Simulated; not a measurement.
A set of 12 reactions (redistribution), with CCSD(T)/CBS values in kJ/mol:

```csv
reaction,ΔE
`[Br][SnH]([Br])[Br]` + `[CH3][Sn]([CH3])([CH3])[Br]` → `[Br][Sn]([Br])([Br])[Br]` + `[CH3][SnH]([CH3])[CH3]`,36.0
`C#[C][SnH2][C]#C` + `[CH3][GeH2][CH3]` → `C#[C][SnH3]` + `C#[C][GeH]([CH3])[CH3]`,-6.5
`[CH3][Ti]([OH])([OH])[Cl]` + `CC1=CC(C(F)(F)F)=[O+][Ti-]([F])([F])([Cl])[O]1` → `CC1=CC(C(F)(F)F)=[O+][Ti-]([OH])([OH])([Cl])[O]1` + `[CH3][Ti]([F])([F])[Cl]`,-1.9
`B[NH][GeH]([CH3])[F]` + `CC[O][GeH3]` → `CC[O][GeH]([CH3])[F]` + `B[NH][GeH3]`,-7.9
`[BH2][AlH2]` + `[SiH3]C[SiH2]I` → `B[SiH2]C[SiH3]` + `[AlH2][I]`,-73.3
`CO[SiH2]N[SiH2]Cl` + `C/C=[N]\[GeH3]` → `C/C=N\[SiH2]Cl` + `CO[SiH2][NH][GeH3]`,11.1
`C[CH2][In]([OH])[SH]` + `C[O][Cd][NH2]` → `C[CH2][In]([NH2])[SH]` + `C[O][Cd][OH]`,9.4
`[CH3][V](=[NH])([F])[F]` + `[O]=[W]([OH])([F])([F])[Cl]` → `[CH3][V](=[NH])([OH])[F]` + `[O]=[W]([F])([F])([F])[Cl]`,15.7
`Cl[SiH2][SiH2][GeH3]` + `CCO[SiH3]` → `CCO[SiH2]Cl` + `[SiH3][SiH2][GeH3]`,-22.0
`[F][SbH][SeH]` + `[SiH3][SeH]` → `[SeH][SeH]` + `[F][SbH][SiH3]`,116.0
`SB(Cl)Br` + `C[CH2][Al]([F])[Br]` → `CCB(S)Br` + `[F][Al]([Cl])[Br]`,-90.1
`S[SiH2][SeH]` + `N[CH](F)[SnH3]` → `NC(F)[SeH]` + `S[SiH2][SnH3]`,55.4
```

Program: an electronic-structure code. Geometries: PBE0-D4/def2-TZVP. ΔE: electronic, gas phase. CCSD(T)/CBS is the MP2 limit (def2-TZVPP, def2-QZVPP) plus CCSD(T) − MP2 in def2-TZVPP, frozen cores. This one scheme is used for every species. Double bonds are as drawn, so ΔE can hold a change between cis and trans. Functionals use def2-TZVPP. B3LYP here is the variant with VWN-RPA as its local correlation; programs differ in this. Elements past krypton have def2 core potentials. For Br, Cd, Ge, I, In, Sb, Se, Sn, Ti, V, W outer-core shells are correlated without core-valence functions, which leaves a few kJ/mol of doubt a bond. Scalar relativity is left out up to krypton. Each species was taken in one conformer, which may not be the lowest.

(1) Give the mean, mean absolute and largest difference (level minus CCSD(T)/CBS, kJ/mol) for: PBE-D4, PBE0-D4, B3LYP-D4, ωB97M-V, B2PLYP, PBE, r2SCAN, HF/def2-TZVPP, MP2/def2-TZVPP, SCS-MP2/def2-TZVPP, CCSD/def2-TZVPP, HF/def2-QZVPP, MP2/def2-QZVPP, CCSD/CBS(def2). (Best estimate.)

The largest T1 diagnostic in the set is 0.031, for `[CH3][V](=[NH])([OH])[F]` (customary mark 0.02).

CCSD(T)/CBS is a level of theory with its own doubt, and the functionals carry their triple-zeta basis error, so these figures describe this set and don't rank the functionals.

Results:

(1) The calculation gave: 
| level | mean | mean absolute | largest |
| --- | --- | --- | --- |
| PBE-D4 | -1.8 | 5.5 | 16.2 |
| PBE0-D4 | -1.7 | 3.8 | -10.3 |
| B3LYP-D4 | -1.4 | 3.5 | -10.8 |
| ωB97M-V | -0.6 | 2.2 | -6.7 |
| B2PLYP | -1.1 | 2.7 | 5.8 |
| PBE | -1.8 | 5.6 | 17.4 |
| r2SCAN | -1.6 | 3.2 | -6.6 |
| HF/def2-TZVPP | -0.4 | 5.6 | -11.6 |
| MP2/def2-TZVPP | -0.4 | 2.6 | -6.1 |
| SCS-MP2/def2-TZVPP | -0.5 | 2.0 | -3.5 |
| CCSD/def2-TZVPP | -1.1 | 2.0 | -6.7 |
| HF/def2-QZVPP | -0.6 | 5.6 | -12.6 |
| MP2/def2-QZVPP | 0.3 | 2.3 | 6.7 |
| CCSD/CBS(def2) | 0.1 | 1.2 | 3.4 |

Wall-clock times of runs on species here (4 to 20 atoms): PBE-D4/def2-TZVPP single point (48 runs), 0.6 to 17 s each on 2 to 11 threads, plus one NVIDIA H100 GPU for 9 of the runs; B3LYP-D4/def2-TZVPP single point (48 runs), 0.8 to 27 s each on 2 to 11 threads, plus one NVIDIA H100 GPU for 9 of the runs; wB97M-V/def2-TZVPP single point (48 runs), 2.5 to 52 s each on 2 to 11 threads, plus one NVIDIA H100 GPU for 9 of the runs; MP2/def2-QZVPP single point (44 runs), 5.5 to 52 s each on 2 to 11 threads, plus one NVIDIA H100 GPU for 10 of the runs; PBE0-D4/def2-TZVP relaxation (48 runs), 3.3 s to 2.6 min each on 2 to 11 threads, plus one NVIDIA H100 GPU for 10 of the runs; PBE0-D4/def2-TZVP vibrational analysis (34 runs), 4.3 s to 5.1 min each on 2 to 4 threads, plus one NVIDIA H100 GPU for 2 of the runs. They ran on various AMD EPYC, Arm Neoverse and Intel Xeon processors (where recorded). Some hosts and some GPUs were shared, so the times are rough. The program was a development build.
